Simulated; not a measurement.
**One elementary step**

Start structure (Si$_{2}$NH$_{8}$F, singlet), relaxed at PBE0-D4/def2-TZVP:

```tsv
atom	x (Å)	y (Å)	z (Å)
Si1	-0.6889	-0.2087	-0.9896
Si2	0.6020	-1.3985	0.5858
H3	-0.5844	-0.9357	-2.2832
H4	-2.0958	-0.2465	-0.5085
N5	-0.2006	1.4164	-1.2515
H6	0.0840	0.8997	1.9671
F7	-0.2054	1.7763	1.8497
H8	0.5756	-0.7105	1.9250
H9	0.1019	-2.7763	0.8452
H10	2.0395	-1.4681	0.2066
H11	0.5586	1.6070	-1.8852
H12	-0.1864	2.0447	-0.4614
```

The step: Si₂NH₇ ([NH2][SiH2][SiH3]) + HF → SiNH₄F ([NH2][SiH2][F]) + SiH₄; bonds formed: Si1–F7, Si2–H6; bonds broken: Si1–Si2, H6–F7. Basis: def2-TZVPP and def2-QZVPP; cores frozen in the correlated methods. Extrapolation: Hartree–Fock as exp(−7.88 √X), correlation as X^−2.97. Energies below are by CCSD(T) at an estimated basis limit (MP2 extrapolated from triple and quadruple zeta, plus CCSD(T) − MP2 in triple zeta).

Task: What are the electronic barrier and the energy of the step, from the start structure to the end structure? (An estimate is asked for; the value comes from the calculation.)

Result: The calculation gives: Barrier 1.434 eV; step energy -1.607 eV (downhill); reverse barrier, their difference, 3.041 eV. Barrier and step energy count from the start structure, the reverse barrier from the end structure.

The saddle point: One imaginary mode of 1055i cm⁻¹.
```csv
pair,start (Å),saddle (Å),end (Å)
Si1–F7,3.50,1.99,1.61
Si2–H6,2.73,1.83,1.48
Si1–Si2,2.36,2.57,4.11
H6–F7,0.93,1.18,3.15
```

Zero-point energy (harmonic, PBE0-D4): ZPE is 2.155 eV at the start and 2.087 eV at the saddle, so the barrier goes from 1.434 to 1.365 eV.

The T1 diagnostic stays at or below 0.014.

Labels in which every atom is bracketed show which atoms are joined, not bond orders.

For scale, one of the runs: CCSD(T)/def2-TZVPP, 258 basis functions, launched by `dft run in.yaml --threads 4 --pin off --events-out ev --progress --plain --max-ram 9574MiB`. The run took 2.2 min on 4 CPU threads of an Arm Neoverse V2 (shared host), with 5.7 GiB of host memory at its peak.
